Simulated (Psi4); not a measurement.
F$_{4}$Sn (SMILES [F][Sn]([F])([F])[F]), singlet, at a GFN2-xTB geometry (such geometries of metal compounds can be far from the true shape) (core potentials on Sn).

Psi4 was given this input:
```
memory 2 GB

molecule {
0 1
F    -0.93231485   -1.51900782   -0.70137275
Sn    0.00000000   -0.00000000    0.00000000
F    -1.17455723    1.51264923    0.02875928
F     0.59348570   -0.38142872    1.78067581
F     1.51338638    0.38778731   -1.10806233
}

set {
  basis def2-svpd
}

energy('cam-b3lyp')
print_variables()
```

### Question
What does this run give for the nuclear repulsion energy, dipole moment, number of basis functions, total energy?

### Answer

| Quantity | Result |
|---|---|
| nuclear repulsion energy | 301.0426 Eh |
| dipole moment | 0.00 D |
| number of basis functions | 124 |
| total energy | -613.3802 Eh |
